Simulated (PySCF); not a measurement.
Isomers of C6H8ClNS.

All values: PBE0/pcSseg-1 (PySCF) at GFN2-xTB geometries, gas phase, one conformer each.

(1) Rank by the highest Hirshfeld charge on any atom, lowest value first.
A. `[CH3:1][C@H:2]([Cl:3])[CH2:4][c:5]1[cH:6][n:7][s:8][cH:9]1` with C1–C2–C4–C5 -178°, C2–C4–C5–C6 85°
B. `[CH3:1][S:2][CH2:3][CH2:4]/[C:5]([Cl:6])=[CH:7]\[C:8]#[N:9]` with C1–S2–C3–C4 76°, S2–C3–C4–C5 180°, C3–C4–C5–Cl6 -80°
C. `[N:1]#[C:2]/[C:3]([Cl:4])=[CH:5]/[CH2:6][CH2:7][CH2:8][SH:9]` with C3–C5–C6–C7 -111°, C5–C6–C7–C8 -178°, C6–C7–C8–S9 178°, C7–C8–S9–H 63°
D. `[CH3:1][CH2:2][CH2:3][c:4]1[cH:5][c:6]([Cl:7])[s:8][n:9]1` with C1–C2–C3–C4 -67°, C2–C3–C4–C5 -75°
E. `CN(C)c1cscc1Cl`

(2) Rank by the highest IAO charge on any atom, lowest value first.
A. `CN(C)C1=CSC=C1Cl`
B. `[CH3:1][C@H:2]([Cl:3])[CH2:4][c:5]1[cH:6][n:7][s:8][cH:9]1` with C1–C2–C4–C5 -178°, C2–C4–C5–C6 85°
C. `[CH3:1][CH2:2][c:3]1[s:4][n:5][c:6]([CH3:7])[c:8]1[Cl:9]` with C1–C2–C3–S4 2°
D. `[CH2:1]=[C:2]([Cl:3])[CH2:4][C@H:5]([C:6]#[N:7])[S:8][CH3:9]` with C1–C2–C4–C5 109°, C2–C4–C5–C6 -65°, C4–C5–S8–C9 70°
E. `[N:1]#[C:2]/[C:3]([Cl:4])=[CH:5]\[CH2:6][CH2:7][CH2:8][SH:9]` with C3–C5–C6–C7 113°, C5–C6–C7–C8 177°, C6–C7–C8–S9 -178°, C7–C8–S9–H -64°
F. `[CH3:1][CH2:2][CH2:3][c:4]1[cH:5][s:6][c:7]([Cl:8])[n:9]1` with C1–C2–C3–C4 -66°, C2–C3–C4–C5 110°

(3) Rank by HOMO energy, highest first.
A. `[CH3:1][S:2][CH2:3][CH2:4]/[C:5]([Cl:6])=[CH:7]/[C:8]#[N:9]` with C1–S2–C3–C4 77°, S2–C3–C4–C5 176°, C3–C4–C5–Cl6 69°
B. `CN(C)c1cscc1Cl`
C. `[CH3:1][CH2:2][CH2:3][c:4]1[cH:5][c:6]([Cl:7])[s:8][n:9]1` with C1–C2–C3–C4 -67°, C2–C3–C4–C5 -75°
D. `[CH3:1][S:2][CH2:3][CH2:4]/[C:5]([Cl:6])=[CH:7]\[C:8]#[N:9]` with C1–S2–C3–C4 76°, S2–C3–C4–C5 180°, C3–C4–C5–Cl6 -80°
E. `[CH2:1]=[C:2]([Cl:3])[CH2:4][C@H:5]([C:6]#[N:7])[S:8][CH3:9]` with C1–C2–C4–C5 109°, C2–C4–C5–C6 -65°, C4–C5–S8–C9 70°

## Answers

(1) C (+0.069 e), B (+0.080 e), E (+0.099 e), D (+0.160 e), A (+0.171 e).

(2) E (+0.173 e), D (+0.198 e), F (+0.307 e), A (+0.354 e), C (+0.498 e), B (+0.518 e).

(3) B (-5.94 eV), D (-6.68 eV), A (-6.81 eV), E (-7.11 eV), C (-7.46 eV).

All values together:

```
              SMILES  μ (D)  HOMO (eV)  LUMO (eV)  lowest IAO charge (e)  highest IAO charge (e)  lowest Hirshfeld charge (e)  highest Hirshfeld charge (e)
C=C(Cl)C[C@H](C#N)SC   3.12      -7.11      -0.74             -0.509 (C)              +0.198 (H)                   -0.216 (N)                    +0.075 (C)
C=C(Cl)SC[C@H](C)C#N   3.38      -6.89      -0.69             -0.413 (C)              +0.176 (H)                   -0.224 (N)                    +0.091 (C)
    CSCC/C(Cl)=C\C#N   1.69      -6.68      -1.88             -0.506 (C)              +0.196 (H)                   -0.215 (N)                    +0.080 (C)
  C[C@H](Cl)Cc1cnsc1   3.16      -7.45      -0.86             -0.456 (N)              +0.518 (S)                   -0.203 (N)                    +0.171 (S)
    CSCC/C(Cl)=C/C#N   4.48      -6.81      -1.81             -0.506 (C)              +0.191 (H)                   -0.212 (N)                    +0.074 (H)
      CCc1snc(C)c1Cl   1.85      -7.14      -0.81             -0.473 (N)              +0.498 (S)                   -0.203 (N)                    +0.172 (S)
      CCCc1csc(Cl)n1   2.15      -7.01      -1.02             -0.420 (C)              +0.307 (S)                   -0.171 (N)                    +0.098 (S)
    N#C/C(Cl)=C/CCCS   3.33      -7.11      -1.76             -0.329 (C)              +0.177 (H)                   -0.200 (N)                    +0.069 (H)
    N#C/C(Cl)=C\CCCS   2.74      -7.08      -1.82             -0.329 (C)              +0.173 (H)                   -0.197 (N)                    +0.070 (C)
      CCCc1cc(Cl)sn1   1.83      -7.46      -1.10             -0.472 (N)              +0.508 (S)                   -0.191 (N)                    +0.160 (S)
      CN(C)c1cscc1Cl   1.73      -5.94      -0.44             -0.390 (C)              +0.354 (S)                   -0.114 (C)                    +0.099 (S)
```

Conformers: `[CH2:1]=[C:2]([Cl:3])[CH2:4][C@H:5]([C:6]#[N:7])[S:8][CH3:9]` with C1–C2–C4–C5 109°, C2–C4–C5–C6 -65°, C4–C5–S8–C9 70°; `[CH2:1]=[C:2]([Cl:3])[S:4][CH2:5][C@H:6]([CH3:7])[C:8]#[N:9]` with C1–C2–S4–C5 154°, C2–S4–C5–C6 -174°, S4–C5–C6–C7 -66°; `[CH3:1][S:2][CH2:3][CH2:4]/[C:5]([Cl:6])=[CH:7]\[C:8]#[N:9]` with C1–S2–C3–C4 76°, S2–C3–C4–C5 180°, C3–C4–C5–Cl6 -80°; `[CH3:1][C@H:2]([Cl:3])[CH2:4][c:5]1[cH:6][n:7][s:8][cH:9]1` with C1–C2–C4–C5 -178°, C2–C4–C5–C6 85°; `[CH3:1][S:2][CH2:3][CH2:4]/[C:5]([Cl:6])=[CH:7]/[C:8]#[N:9]` with C1–S2–C3–C4 77°, S2–C3–C4–C5 176°, C3–C4–C5–Cl6 69°; `[CH3:1][CH2:2][c:3]1[s:4][n:5][c:6]([CH3:7])[c:8]1[Cl:9]` with C1–C2–C3–S4 2°; `[CH3:1][CH2:2][CH2:3][c:4]1[cH:5][s:6][c:7]([Cl:8])[n:9]1` with C1–C2–C3–C4 -66°, C2–C3–C4–C5 110°; `[N:1]#[C:2]/[C:3]([Cl:4])=[CH:5]/[CH2:6][CH2:7][CH2:8][SH:9]` with C3–C5–C6–C7 -111°, C5–C6–C7–C8 -178°, C6–C7–C8–S9 178°, C7–C8–S9–H 63°; `[N:1]#[C:2]/[C:3]([Cl:4])=[CH:5]\[CH2:6][CH2:7][CH2:8][SH:9]` with C3–C5–C6–C7 113°, C5–C6–C7–C8 177°, C6–C7–C8–S9 -178°, C7–C8–S9–H -64°; `[CH3:1][CH2:2][CH2:3][c:4]1[cH:5][c:6]([Cl:7])[s:8][n:9]1` with C1–C2–C3–C4 -67°, C2–C3–C4–C5 -75°.

Time and hardware: 11 timed runs behind this (PBE0/pcSseg-1 NMR shielding; inputs of 17 atoms) needed 36 to 82 s of wall time each (median 69 s), on one thread of Arm Neoverse V1 or Intel Xeon Platinum 8259CL. The hosts were shared, so the times are rough.
